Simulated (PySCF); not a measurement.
## [Tb(ox)]+ at several levels of theory

Computed with PySCF 2.14.0 (density fitting, no spin-orbit coupling) at the geometry relaxed with PBE0:

```xyz
7
[Tb(ox)]+ (singlet in the valence; each metal's 4f electrons, 8 of them, lie in its core potential, out of spins and levels)
Tb    0.0000    0.0000   -0.7521
O     1.2505    0.0000    0.8122
O    -1.2505    0.0000    0.8122
C     0.7850    0.0000    2.1048
C    -0.7850    0.0000    2.1048
O     1.4498    0.0000    3.0751
O    -1.4498    0.0000    3.0751
```

| level | basis | state | HOMO (eV) | gap (eV) | charge on Tb1 (e) | population of f-type functions on Tb1 (polarisation alone where 4f lies in the core) | dipole about the centre of mass (D) | largest force component (eV/Å) |
| --- | --- | --- | --- | --- | --- | --- | --- | --- |
| PBE0 | Tb lcecp-1-SVP with ECP54, O def2-SVP, C def2-SVP | singlet | -12.10 | 4.06 | 1.53 | 0.07 | 11.35 | 0.00 |
| r2SCAN | the same | singlet | -10.92 | 2.71 | 1.50 | 0.06 | 11.04 | 0.47 |
| PBE0 | Tb lcecp-1-TZVP with ECP54, O def2-TZVP, C def2-TZVP | singlet | -12.07 | 4.07 | 1.72 | 0.07 | 11.71 | 0.44 |

In the lcecp rows the 4f levels are missing from HOMO and gap, and the state counts the valence alone.

Charges are Mulliken's, which hang on the basis. The relaxation used the grid (50, 194), these runs (75, 302) or, all-electron (x2c bases, spin-free X2C Hamiltonian), (99, 590).

(1) What does TPSSh with Tb lcecp-1-SVP with ECP54, O def2-SVP, C def2-SVP give here?

An lcecp potential fixes the number of 4f electrons, so in runs with it no electron can move into or out of that shell.

Results:

(1) state singlet, HOMO (eV) -11.25, gap (eV) 3.02, charge on Tb1 (e) 1.50, population of f-type functions on Tb1 (polarisation alone where 4f lies in the core) 0.06, dipole about the centre of mass (D) 10.96, largest force component (eV/Å) 0.60. Time: 13 s on 2 threads of Intel(R) Xeon(R) Platinum 8488C (Sapphire Rapids) (shared host), from an already converged density.
